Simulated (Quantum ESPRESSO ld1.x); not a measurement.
The numbers below are computed, except where a source is named.
The radon ion Rn2+, 84 electrons, occupied as [Xe] 4f14 5d9 6s2 6p4 6d1 (not the ground configuration).

Level of theory: Dirac Kohn-Sham, revPBE, spin-unpolarised, spherical densities, point nucleus; open shells fill j = l - 1/2 first (ld1.x of Quantum ESPRESSO 7.5).

Energy parts (hartree):
| part | energy |
|---|---|
| total | -23618.66 |
| kinetic | 28040.26 |
| electron-nucleus | -60141.45 |
| Hartree | 8906.23 |
| exchange-correlation | -423.70 |

Orbitals (lengths in bohr, moments of r in powers of bohr; r(max) is where P^2 peaks; r(90%) holds 90 % of the orbital's charge):
orbital  occ.  eigenvalue (hartree)  r(90%)   <1/r>  r(max)      <r^2>
1s1/2       2              -3619.35  0.0277   109.5  0.0091  0.0003148
2s1/2       2              -659.298  0.0984   27.30   0.054   0.004692
2p1/2       2              -634.158  0.0857   27.21   0.040   0.003277
2p3/2       4              -533.039  0.0982   21.08   0.047   0.004452
3s1/2       2              -162.481   0.240   9.984   0.150    0.03035
3p1/2       2              -151.125   0.231   9.884   0.140    0.02747
3p3/2       4              -128.251   0.255   8.274   0.157    0.03371
3d3/2       4              -109.911   0.229   8.175   0.121    0.02553
3d5/2       6              -105.124   0.236   7.830   0.126    0.02721
4s1/2       2              -39.5530   0.511   4.258   0.337     0.1435
4p1/2       2              -34.5550   0.517   4.145   0.335     0.1446
4p3/2       4              -28.8051   0.566   3.590   0.368     0.1741
4d3/2       4              -20.7443   0.583   3.401   0.357     0.1776
4d5/2       6              -19.6734   0.599   3.280   0.366     0.1874
4f5/2       6              -9.15183   0.634   2.976   0.319     0.1934
4f7/2       8              -8.89282   0.643   2.930   0.324     0.1988
5s1/2       2              -8.42920    1.09   1.827   0.722     0.6586
5p1/2       2              -6.61476    1.16   1.712   0.751     0.7341
5p3/2       4              -5.40013    1.27   1.511   0.820     0.8899
5d3/2       4              -2.78594    1.53   1.270   0.917      1.231
5d5/2       5              -2.61688    1.58   1.227   0.940      1.307
5f5/2       0              -0.31607    4.34  0.5419    1.66      8.210
5f7/2       0              -0.30893    4.46  0.5262    1.71      8.686
6s1/2       2              -1.63506    2.51  0.7449    1.61      3.458
6p1/2       2              -1.15990    2.87  0.6490    1.78      4.474
6p3/2       2              -0.97859    3.19  0.5753    1.98      5.524
6d3/2       1              -0.45203    4.78  0.3917    2.72      11.83
6d5/2       0              -0.43715    4.93  0.3795    2.81      12.55
7s1/2       0              -0.46623    5.79  0.3114    3.75      18.58

The highest occupied level is 6d3/2 at -12.300 eV. The configuration is held as typed, so some empty levels lie below it. The density falls to 0.001 e/bohr^3 at r = 4.32 bohr.

The calculation behind this needed 1.3 s (wall time) on one thread (processor not recorded).
